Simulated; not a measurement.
The numbers below are computed, except where a source is named.
Task: Spin polarisation of the 3d2 shell in Ti+. Start: [Ar] 3d(up 1, down 1) 4s(up 0.5, down 0.5); electrons of 3d are moved from spin down to spin up, other shells keep equal spins. Code: a radial shooting solver on a logarithmic mesh with Libxc functionals. Model: non-relativistic Kohn-Sham, TPSS, spin-polarised, spherical densities, point nucleus; meta-GGA in the generalised Kohn-Sham scheme. Estimate the energy gained and the exchange splitting at a moment of 2 Bohr magnetons.

Result: At moment 2 the spin-polarisation energy is -0.887 eV and the 3d exchange splitting 1.769 eV, that is 0.885 eV per Bohr magneton; E = -I m^2/4 would give I = 0.887 eV.

Timing: of two timed runs behind this, the shorter needed 0.2 s of wall time and the longer 0.21 s, on one thread (processor not recorded).
